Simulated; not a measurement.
`NB(F)[SiH2]Cl` + `C[SiH2]O` → `C[SiH2]OB(N)F` + `[SiH3]Cl`  (cleavage of the B–Si bond)

Program: an electronic-structure code. Geometries: PBE0-D4/def2-TZVP. ΔE: electronic, gas phase. CCSD(T)/CBS adds triple-zeta CCSD(T) − MP2 to the extrapolated MP2 energy (def2 sets, frozen cores). This one scheme is used for every species. Functionals use def2-TZVPP. B3LYP here is the variant with VWN-RPA as its local correlation; programs differ in this. Each species was taken in one conformer, which may not be the lowest.

```
             level  ΔE (kJ/mol)  difference from CCSD(T)/CBS
         r2SCAN-D4       -139.4                          0.3
           PBE0-D4       -131.0                          8.7
           ωB97X-V       -138.6                          1.1
           ωB97M-V       -142.2                         -2.5
            B2PLYP       -144.1                         -4.4
               PBE       -121.5                         18.2
            r2SCAN       -139.4                          0.3
              PBE0       -131.8                          7.9
             B3LYP       -142.0                         -2.3
   CCSD/def2-TZVPP       -146.4                         -6.7
CCSD(T)/def2-TZVPP       -142.2                         -2.5
     HF/def2-QZVPP       -171.7                        -32.0
    MP2/def2-QZVPP       -143.7                         -4.0
      HF/CBS(def2)       -171.9                        -32.2
     MP2/CBS(def2)       -142.2                         -2.5
    CCSD/CBS(def2)       -143.9                         -4.2
       CCSD(T)/CBS       -139.7                            0
```

Largest T1 diagnostic among the species: 0.012.

In def2-TZVPP, CCSD(T) changes the Hartree–Fock value by +28.1 kJ/mol (the triples alone add +4.2 kJ/mol) and MP2 changes it by +25.6 kJ/mol. From PBE to PBE0 (25 % exact exchange), in def2-TZVPP and without D4, ΔE moves by −10.3 kJ/mol.

CCSD(T)/CBS has its own doubt, a few kJ/mol and more with outer-core shells, so smaller differences from it don't rank the levels.

Wall times of runs on species here (5 to 13 atoms): PBE0-D4/def2-TZVPP single point (4 runs), 1.1 to 2.8 s each on 2 to 4 threads, plus one NVIDIA H100 GPU for one of the runs; wB97M-V/def2-TZVPP single point (4 runs), 4.7 to 11 s each on 2 to 4 threads, plus one NVIDIA H100 GPU for one of the runs; CCSD(T)/def2-QZVPP single point (2 runs), 12 to 24 s each on 2 threads, plus one NVIDIA H100 GPU for one of the runs; PBE0-D4/def2-TZVP vibrational analysis (2 runs), 13 s to 2.1 min each on 2 threads. They ran on AMD EPYC 7R13 or Arm Neoverse V1 (where recorded). Some hosts and some GPUs were shared, and the program was a development build.
